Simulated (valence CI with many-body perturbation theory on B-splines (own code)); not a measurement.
Hyperfine factors and g values of Fm50+

Computed by relativistic CI+MBPT: four valence electrons over a frozen Dirac-Fock core [Kr] 4d10, a basis of 8 s, 8 p, 9 d, 9 f, 6 g, 3 h, 2 i functions for each j, with the one-electron correlation potential Σ1 (screened to all orders), the two-electron term Σ2, the three-electron term Σ3, Breit, model QED; selected single and double excitations, second order for the rest, scaled by the run's own slope (own B-spline code, finite nucleus).

The last digits are not significant, and no measured levels were compared; by estimate large intervals hold to a few tenths of a per cent, small ones and those within an open d or f shell to about a per cent. Core correlation moves these levels by up to 12000 cm⁻¹, and in measured spectra 5 to 20 % of such shifts remained as error; rates that hang on mixing are uncertain with them. Only levels of the ground parity were solved; by the run's estimate the other parity begins above the list, which can be wrong where configurations are misplaced.

A/g_I is the dipole constant over the nuclear g factor μ/I (μ in nuclear magnetons, uniformly magnetised nucleus), B/Q the quadrupole constant per barn. Both hold the static response of the core; the bare values leave it out. Large factors of s and p1/2 electrons are usually good to 5 to 10 %; those of open d and f shells near neutrality can be off by tens of per cent, and small factors of p3/2, d and f electrons come from cancelling terms and can be off by a factor of two or in sign, in half-filled shells by more. B is blank for J = 1/2, where it vanishes, and for nearly pure S terms. Energies count from the lowest level. Levels with J = 0 are left out.

Levels are named by their leading jj configuration (3d3/2^4 stands for four electrons in 3d with j = 3/2), which in mixed levels can hold well under half, so a name can repeat and another be missing. Letters in brackets count levels of one name in rising energy.

```
                    Level  E (cm⁻¹)      g  A/g_I (MHz)  A/g_I bare  B/Q (MHz/b)  B/Q bare
            (4f5/2^4) J=4         0  0.772        18500       17900       -13700    -12600
            (4f5/2^4) J=2     50432  0.855        17600       17500        12000     11000
  (4f5/2^3 4f7/2) J=5 [a]    154340  0.940        14100       14100        -9680     -8900
  (4f5/2^3 4f7/2) J=4 [a]    184210  0.949        14700       14900       -13200    -12000
  (4f5/2^3 4f7/2) J=1 [a]    195600  0.257        34600       32400         2760      2490
  (4f5/2^3 4f7/2) J=6 [a]    198690  0.966        13800       14000         -601      -637
      (4f5/2^3 4f7/2) J=7    207300  0.983        13600       13900         9310      8300
  (4f5/2^3 4f7/2) J=3 [a]    209590  0.953        14700       14900       -12000    -10900
      (4f5/2^3 4f7/2) J=8    212910  0.995        13400       13800        19500     17400
  (4f5/2^3 4f7/2) J=2 [a]    213030  0.773        19200       18700        -6000     -5360
  (4f5/2^3 4f7/2) J=3 [b]    219500  1.061        10900       11400        14200     12900
  (4f5/2^3 4f7/2) J=2 [b]    230780  1.307         5090        6610        -5430     -5160
  (4f5/2^3 4f7/2) J=5 [b]    250330  1.050        11700       12200         2390      1870
  (4f5/2^3 4f7/2) J=4 [b]    280180  1.115         9900       10700        19500     17600
  (4f5/2^3 4f7/2) J=1 [b]    302750  1.492        -2680        -863         5140      4620
  (4f5/2^3 4f7/2) J=4 [c]    321520  1.091        10700       11300         3100      2680
  (4f5/2^3 4f7/2) J=6 [b]    327410  1.051        11800       12400        18000     16100
(4f5/2^2 4f7/2^2) J=6 [a]    338420  1.008        12100       12300        -3350     -3110
  (4f5/2^3 4f7/2) J=5 [c]    347370  1.122        10400       11300        29200     26500
  (4f5/2^3 4f7/2) J=2 [c]    350380  1.268         4780        5980        13400     12100
  (4f5/2^3 4f7/2) J=3 [c]    351010  1.151         8690        9570         2190      1850
(4f5/2^2 4f7/2^2) J=7 [a]    361620  1.045        11500       12000         1900      1590
(4f5/2^2 4f7/2^2) J=8 [a]    373270  1.059        11400       11900         9960      8770
(4f5/2^2 4f7/2^2) J=4 [a]    379820  0.996        13300       13600       -12800    -11500
(4f5/2^2 4f7/2^2) J=5 [a]    383940  1.068        10300       10800        -3710     -3520
(4f5/2^2 4f7/2^2) J=2 [a]    387890  0.975        13400       13600         2580      2240
(4f5/2^2 4f7/2^2) J=3 [a]    390980  0.956        13900       14000        -9910     -8980
(4f5/2^2 4f7/2^2) J=1 [a]    400550  1.009        13100       13500        -1660     -1560
(4f5/2^2 4f7/2^2) J=2 [b]    404590  1.302         3630        4920          931       838
    (4f5/2^2 4f7/2^2) J=9    406590  1.031        12000       12400        29000     26200
(4f5/2^2 4f7/2^2) J=8 [b]    410420  1.008        12500       12900        15300     14000
(4f5/2^2 4f7/2^2) J=4 [b]    413890  1.195         6710        7640         2490      2020
(4f5/2^2 4f7/2^2) J=5 [b]    421440  1.037        12300       12800        -4400     -3990
(4f5/2^2 4f7/2^2) J=6 [b]    423660  1.031        12000       12400          378       307
(4f5/2^2 4f7/2^2) J=2 [c]    423780  0.727        21500       20900         1280      1320
(4f5/2^2 4f7/2^2) J=7 [b]    434440  1.039        12100       12600         8940      8080
(4f5/2^2 4f7/2^2) J=3 [b]    434540  1.129         8390        9060         8820      8010
(4f5/2^2 4f7/2^2) J=4 [c]    434690  1.049        10100       10400        14900     13600
```

The run behind this took 4.4 min (wall time) on one thread of Intel Xeon at 2.3 GHz. The host was shared with other jobs, which can slow a run.
